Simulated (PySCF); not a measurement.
Al(H)(OH)2(SH2) (AlH₅O₂S), SMILES S.[OH][AlH][OH] (of its parts, which are bonded in the computed structure), neutral, multiplicity 1.

The structure is a stationary point at PBE0-D3(BJ)/def2-SVP. The values are those of a single conformer.

The numbers are results of PBE0/def2-TZVP in PySCF, not measurements.

Gas-phase values at a fixed geometry.

Computed frontier levels, gap, dipole moment and polarisability:
```yaml
highest_occupied_level: -7.84 eV
lowest_empty_level: -0.22 eV
orbital_gap: 7.63 eV
dipole_moment: 1.64 D
quadrupole, principal values (traceless, Buckingham form, about the centre of nuclear charge): -8.16, 3.41, 4.75 D·Å
mean_static_polarisability: 53.2 bohr³ (7.89 Å³)
polarisability_principal_values: 49.0, 50.1, 60.6 bohr³
```
